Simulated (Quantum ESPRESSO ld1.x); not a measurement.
All-electron atom: the einsteinium ion Es41+ in [Kr] 4d10 4f11.75 5p0.25 (fractional occupations, a model configuration).

Method: Dirac Kohn-Sham, Slater X-alpha with alpha = 1, spin-unpolarised, spherical densities, point nucleus; open shells are shared between the two j in proportion to 2j + 1; computed with ld1.x of Quantum ESPRESSO 7.5.

Energy parts (hartree):
total: -33286.90
kinetic: 43049.04
electron-nucleus: -84374.79
Hartree: 8738.14
exchange: -699.30

Orbitals (lengths in bohr, moments of r in powers of bohr; <r^-3> diverges for s and p1/2):
| orbital | occ. | eigenvalue (hartree) | <r^2> | <r^4> | <r> | <r^-3> | small-component weight |
|---|---|---|---|---|---|---|---|
| 1s1/2 | 2 | -5184.44 | 0.0002098 | 1.296e-07 | 0.01215 | - | 1.53e-01 |
| 2s1/2 | 2 | -1045.92 | 0.003045 | 0.00001680 | 0.05006 | - | 3.66e-02 |
| 2p1/2 | 2 | -1013.82 | 0.002059 | 9.360e-06 | 0.04007 | - | 3.67e-02 |
| 2p3/2 | 4 | -807.476 | 0.003211 | 0.00002030 | 0.05131 | 46710 | 3.00e-02 |
| 3s1/2 | 2 | -312.399 | 0.01966 | 0.0005885 | 0.1305 | - | 1.28e-02 |
| 3p1/2 | 2 | -297.731 | 0.01749 | 0.0004904 | 0.1219 | - | 1.27e-02 |
| 3p3/2 | 4 | -248.819 | 0.02340 | 0.0008553 | 0.1418 | 12100 | 1.08e-02 |
| 3d3/2 | 4 | -226.318 | 0.01733 | 0.0005260 | 0.1215 | 2179 | 1.07e-02 |
| 3d5/2 | 6 | -216.794 | 0.01887 | 0.0006132 | 0.1273 | 1598 | 1.02e-02 |
| 4s1/2 | 2 | -121.678 | 0.08649 | 0.01060 | 0.2767 | - | 4.99e-03 |
| 4p1/2 | 2 | -114.878 | 0.08485 | 0.01041 | 0.2729 | - | 4.89e-03 |
| 4p3/2 | 4 | -100.862 | 0.1073 | 0.01643 | 0.3076 | 3566 | 4.17e-03 |
| 4d3/2 | 4 | -90.2956 | 0.1021 | 0.01558 | 0.2983 | 623.6 | 3.98e-03 |
| 4d5/2 | 6 | -87.6940 | 0.1085 | 0.01748 | 0.3078 | 446.6 | 3.82e-03 |
| 4f5/2 | 5.03571 | -73.9852 | 0.09255 | 0.01394 | 0.2843 | 119.9 | 3.51e-03 |
| 4f7/2 | 6.71429 | -73.2194 | 0.09520 | 0.01467 | 0.2886 | 111.4 | 3.44e-03 |
| 5s1/2 | 0 | -62.3211 | 0.2894 | 0.1129 | 0.5091 | - | 2.26e-03 |
| 5p1/2 | 0.0833333 | -59.2139 | 0.2961 | 0.1193 | 0.5139 | - | 2.19e-03 |
| 5p3/2 | 0.166667 | -54.0895 | 0.3535 | 0.1689 | 0.5618 | 1352 | 1.97e-03 |
| 5d3/2 | 0 | -49.2875 | 0.3668 | 0.1853 | 0.5702 | 234.7 | 1.85e-03 |
| 5d5/2 | 0 | -48.3121 | 0.3827 | 0.2013 | 0.5825 | 169.4 | 1.80e-03 |

The highest occupied level is 5p3/2 at -1471.9 eV. The configuration is held as typed, so some empty levels lie below it. Summed over all electrons, <r^2> = 3.394 bohr^2, which gives a Langevin (diamagnetic) susceptibility term of -2.69 x 10^-6 cm^3/mol. The density falls to 0.001 e/bohr^3 at r = 1.05 bohr.

The run behind this needed 0.84 s of wall time on one thread (processor not recorded).
